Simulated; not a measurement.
Reactions of `[SiH3][SiH]1NCN1`.

Calculated with an electronic-structure code (gas phase, PBE0-D4/def2-TZVP geometries, no zero-point term in ΔE). CCSD(T)/CBS is the MP2 limit (def2-TZVPP, def2-QZVPP) plus CCSD(T) − MP2 in def2-TZVPP, frozen cores. This one scheme is used for every species, atoms too. DFT in def2-TZVPP. Open shells (•) are unrestricted, without spin–orbit coupling. Spin–orbit coupling would lower the free atoms: a little for C, Si. Each species was taken in one conformer, which may not be the lowest.

```tsv
reaction	CCSD(T)/CBS(def2) (kJ/mol)
`[SiH3][SiH]1NCN1` + `C=O` → `O=C[SiH]1NCN1` + SiH₄	2
`[SiH3][SiH]1NCN1` → C• + 8 H• + 2 N• + 2 Si•	4411
`[SiH3][SiH]1NCN1` → `N=C([SiH3])[SiH2]N`	15
`[SiH3][SiH]1NCN1` + NH₃ → `N[SiH]1NCN1` + SiH₄	?
```

Problem. Fill in the missing values. (Best estimate.)

Solution. The calculation gave: `[SiH3][SiH]1NCN1` + NH₃ → `N[SiH]1NCN1` + SiH₄: -97.0 kJ/mol.

Largest T1 diagnostic: 0.015, for `C=O`.

Wall times of runs on species here: CCSD(T)/def2-TZVPP single point (7 runs), 1 s to 6.2 min each. They ran on 2 to 4 threads of various AMD EPYC and Arm Neoverse processors (where recorded). Some shared hosts; development build.
